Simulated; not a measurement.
Results of a calculation; reference values are marked as such.
The chlorine ion Cl2+, configuration [He] 2s2 2p4 3s2 3p3 4s2 (not the ground configuration). Code: a radial shooting solver on a logarithmic mesh with Libxc functionals. Model: scalar-relativistic Kohn-Sham, PBEsol, spin-polarised, spherical densities, point nucleus; open shells are filled with parallel spins first.

Normalised radial functions P(r) = r R(r), r in bohr:

r	2p down	3p up
0.009441	0.0141	0.0056
0.01229	0.0232	0.0092
0.01588	0.0374	0.0148
0.02051	0.0598	0.0236
0.0265	0.0946	0.0373
0.0345	0.1496	0.0589
0.04457	0.2294	0.0902
0.05757	0.3438	0.1348
0.07497	0.5065	0.1976
0.09684	0.7110	0.2751
0.1251	0.9539	0.3635
0.1616	1.2100	0.4481
0.2104	1.4383	0.5018
0.2718	1.5586	0.4805
0.3511	1.5168	0.3456
0.4572	1.2820	0.0684
0.5905	0.9198	-0.3011
0.7628	0.5371	-0.6750
0.9854	0.2433	-0.9218
1.283	0.0768	-0.9316
1.657	0.0166	-0.7140
2.141	0.0021	-0.4109
2.788	0.0001	-0.1675
3.601	0.0000	-0.0477
4.652	0.0000	-0.0083
6.009	0.0000	-0.0008
7.825	0.0000	0.0000
10.11	0.0000	0.0000

2p down: eigenvalue -282.74 eV, 0 radial nodes, <r> = 0.384 bohr, 90 % of the charge inside 0.632 bohr. 3p up: eigenvalue -52.477 eV, 1 radial node at r = 0.481 bohr, <r> = 1.30 bohr, 90 % of the charge inside 1.96 bohr.

Timing: the calculation behind this needed 0.13 s (wall time) on one thread of AMD EPYC 7R43. The host was shared with other jobs, which can slow a run.
